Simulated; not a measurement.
Molecule: MnI, charge 0, multiplicity 7. The spin state was set by rule; other spins were not relaxed. SMILES: [Mn][I]
Coordinates optimised at B3LYP-D3(BJ)/def2-TZVP:
```xyz
2

Mn     0.0000     0.0000    -1.7823
I      0.0000     0.0000     0.8407
```
Charge 0, spin multiplicity 7.

Quantity: vertical electron affinity (to the sextet state of charge -1; a negative value means that the extra electron is unbound and the number depends on the basis; each state is the SCF solution reached for its spin; for the sextet the Hartree-Fock reference is unstable and T1 is 0.039), in eV. Correlated levels leave the core frozen unless marked. Open shells are spin-unrestricted. Spin-orbit coupling is left out. Frozen are the shells of the preceding noble gas and the d and f shells that filled before the atom's block. In def2 rows, elements after Kr have scalar-relativistic effective core potentials. Anions need diffuse functions: def2-D sets add few. 

| level | program | vertical electron affinity (eV) |
|---|---|---|
| PBE/def2-TZVPD | unnamed code | 1.38 |
| B3LYP/def2-TZVPD | unnamed code | 1.53 |
| PBE0/def2-TZVPD | unnamed code | 1.23 |
| BHLYP/def2-TZVPD | unnamed code | (withheld) |
| CAM-B3LYP/def2-TZVPD | unnamed code | 1.51 |
| wB97M-V/def2-TZVPD | unnamed code | 1.57 |
| wB97X-V/def2-TZVPD | unnamed code | 1.44 |
| wB97X/def2-TZVPD | unnamed code | (withheld) |
| CCSD/def2-SVPD | unnamed code | 1.14 |
| CCSD/def2-TZVPPD | unnamed code | (withheld) |
| CCSD/def2-QZVPPD | unnamed code | 1.33 |

**Question.** Fill in the missing entries.

**Answer.** 
- BHLYP/def2-TZVPD, vertical electron affinity (eV): 1.32
- wB97X/def2-TZVPD, vertical electron affinity (eV): 1.83
- CCSD/def2-TZVPPD, vertical electron affinity (eV): 1.25
